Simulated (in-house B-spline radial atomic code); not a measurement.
## RPBE excitations of Ra⁸⁺

Method: RPBE. Computed with an all-electron radial atomic-structure program (B-spline basis): linear response of the closed shell [Xe] 4f14 5d10 6s2 with the functional's adiabatic kernel; scalar-relativistic (spin-free one-electron X2C), finite nucleus, no spin-orbit coupling, no double excitations, S, P, D and F terms only; shells from n = 4 respond. Only terms of natural parity with L up to 3 were computed.

Spin-orbit coupling is strong here, so these LS terms don't match observed levels.

Command:
```bash
python run_td.py task.json out
```
Settings (radii: box in bohr, nucleus in fm):
```
Z                        88
electrons                80
configuration            [Xe] 4f14 5d10 6s2
hamiltonian              x2c
method                   rpbe,pbe
box_radius               11.59
rms_radius               5.7211
intervals                68
```

Run time, properties included: 4.7 s on 1 thread of Arm Neoverse N1, on a shared host.

The lowest states, in the order of their Tamm-Dancoff energies; the method's threshold (minus the highest occupied level) is 120.54 eV. Labels give the largest channel, * marks a mixed state, and oscillator strengths are full-response dipole values. Semilocal kernels can invert the small singlet-triplet splittings of Rydberg terms. Energies in eV:

```
     state  full response  Tamm-Dancoff  oscillator strength
6s → 6p 3P         21.753        21.828                    -
6s → 6p 1P         25.910        26.490                 1.77
6s → 5f 3F          38.07         38.13                    -
6s → 5f 1F          39.59         39.61                    -
6s → 6d 3D          49.07         49.09                    -
6s → 6d 1D          50.29         50.33                    -
6s → 7s 3S          57.35         57.36                    -
6s → 7s 1S          58.34         58.40                    -
5d → 6p 3P          64.48         64.52                    -
5d → 6p 3F          64.77         64.79                    -
5d → 6p 1F          65.41         65.41                    -
5d → 6p 1P              ?             ?                    ?
6s → 7p 3P              ?             ?                    -
6s → 7p 1P          67.16         67.20              0.00264
6s → 6f 3F          74.43         74.44                    -
6s → 6f 1F          74.53         74.54                    -
```

Task: Where does 6s → 7p 3P lie?

Result: At 66.76 eV in full response, 66.77 eV in Tamm-Dancoff.

Task: Where does 5d → 6p 1P lie?

Result: At 66.68 eV in full response, 66.76 eV in Tamm-Dancoff, oscillator strength 1.33.

Task: How large is the singlet-triplet splitting of 6s → 6p (P terms) in Tamm-Dancoff?

Result: 4.66 eV, from the unrounded values.

Task: What polarisabilities and dispersion coefficient does the method give?

Result: Dipole 3.202 bohr³, quadrupole 4.252 bohr⁵, C6 12.54 hartree·bohr⁶ for two such species.
